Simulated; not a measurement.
`N[SiH]([SiH3])Cl` + `NC1=NCC1` → `N[SiH2][SiH](N)Cl` + `C1=NCC1`  (formal exchange of groups at the Si–H bond)

Gas-phase electronic energies from the program, PBE0-D4/def2-TZVP geometries. CCSD(T)/CBS adds triple-zeta CCSD(T) − MP2 to the extrapolated MP2 energy (def2 sets, frozen cores). Functionals use def2-TZVPP. B3LYP here is the variant with VWN-RPA as its local correlation; programs differ in this. Each species was taken in one conformer, which may not be the lowest.

```json
{"level": "PBE-D4", "ΔE (kcal/mol)": "-5.9", "difference from CCSD(T)/CBS": "4.9"}
{"level": "r2SCAN-D4", "ΔE (kcal/mol)": "-7.0", "difference from CCSD(T)/CBS": "3.8"}
{"level": "B3LYP-D4", "ΔE (kcal/mol)": "-8.4", "difference from CCSD(T)/CBS": "2.4"}
{"level": "ωB97X-V", "ΔE (kcal/mol)": "-8.3", "difference from CCSD(T)/CBS": "2.5"}
{"level": "PBE", "ΔE (kcal/mol)": "-5.5", "difference from CCSD(T)/CBS": "5.3"}
{"level": "r2SCAN", "ΔE (kcal/mol)": "-6.9", "difference from CCSD(T)/CBS": "3.9"}
{"level": "MP2/def2-TZVPP", "ΔE (kcal/mol)": "-10.1", "difference from CCSD(T)/CBS": "0.7"}
{"level": "CCSD/def2-TZVPP", "ΔE (kcal/mol)": "-10.3", "difference from CCSD(T)/CBS": "0.5"}
{"level": "HF/CBS(def2)", "ΔE (kcal/mol)": "-9.5", "difference from CCSD(T)/CBS": "1.3"}
{"level": "MP2/CBS(def2)", "ΔE (kcal/mol)": "-10.8", "difference from CCSD(T)/CBS": "0.0"}
{"level": "CCSD(T)/CBS", "ΔE (kcal/mol)": "-10.8", "difference from CCSD(T)/CBS": "0"}
```

Largest T1 diagnostic among the species: 0.012.

From PBE to PBE0 (25 % exact exchange), in def2-TZVPP and without D4, ΔE moves by −0.7 kcal/mol.

CCSD(T)/CBS has its own doubt, a few kJ/mol and more with outer-core shells, so smaller differences from it don't rank the levels.

Wall-clock times of runs on species here (9 to 12 atoms): PBE-D4/def2-TZVPP single point (4 runs), 1.3 to 4.1 s each; B3LYP-D4/def2-TZVPP single point (4 runs), 1.9 to 8.5 s each; PBE0-D4/def2-TZVP relaxation (4 runs), 11 to 60 s each; PBE0-D4/def2-TZVP vibrational analysis (3 runs), 80 s to 3.4 min each. They ran on 2 to 4 threads of Arm Neoverse V2 or Intel Xeon 6975P-C (where recorded). Some hosts were shared, and the program was a development build.
